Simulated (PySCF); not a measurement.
Ga2(mu-H)2(H)4 (Ga2H6), SMILES [GaH3].[GaH3] (of the two monomers; the molecule is their bridged dimer), neutral, multiplicity 1.

The structure is a stationary point at r2SCAN-D4/def2-TZVP. The isomer is the one that the SMILES or the coordinates give; other isomers of the formula were not compared.

These are TDA-CAM-B3LYP/def2-SVPD (PySCF) values and carry that method's errors.

Vertical excitations. The molecule is in vacuum. State labels are in the subgroup D2h.

Computed lowest excited states:
| state | symmetry | energy (eV) | λ (nm) | f | main pairs |
|---|---|---|---|---|---|
| S1 | B1g | 6.52 | 190 | 0.000 | HOMO→LUMO 96 % |
| S2 | B2g | 6.85 | 181 | 0.000 | HOMO−1→LUMO 96 % |
| S3 | Au | 7.05 | 176 | 0.000 | HOMO−2→LUMO 93 % |
| S4 | B1u | 7.70 | 161 | 0.102 | HOMO−3→LUMO 87 % |
| S5 | B3g | 7.99 | 155 | 0.000 | HOMO→LUMO+1 83 %, HOMO−2→LUMO+2 13 % |
| S6 | B2u | 8.00 | 155 | 0.210 | HOMO→LUMO+2 82 % |
| S7 | B3g | 8.38 | 148 | 0.000 | HOMO→LUMO+3 87 % |
| S8 | Ag | 8.44 | 147 | 0.000 | HOMO−1→LUMO+1 88 % |
| S9 | B1u | 8.53 | 145 | 0.692 | HOMO−1→LUMO+2 72 %, HOMO→LUMO+5 12 % |
| S10 | B2g | 8.66 | 143 | 0.000 | HOMO−3→LUMO+2 82 % |
| T1 | B1g | 6.12 | 203 | 0 | HOMO→LUMO 93 % |
| T2 | B2g | 6.42 | 193 | 0 | HOMO−1→LUMO 93 % |
| T3 | B1u | 6.51 | 190 | 0 | HOMO−3→LUMO 92 % |
| T4 | Au | 6.62 | 187 | 0 | HOMO−2→LUMO 88 % |
Triplets are in the Tamm–Dancoff approximation.
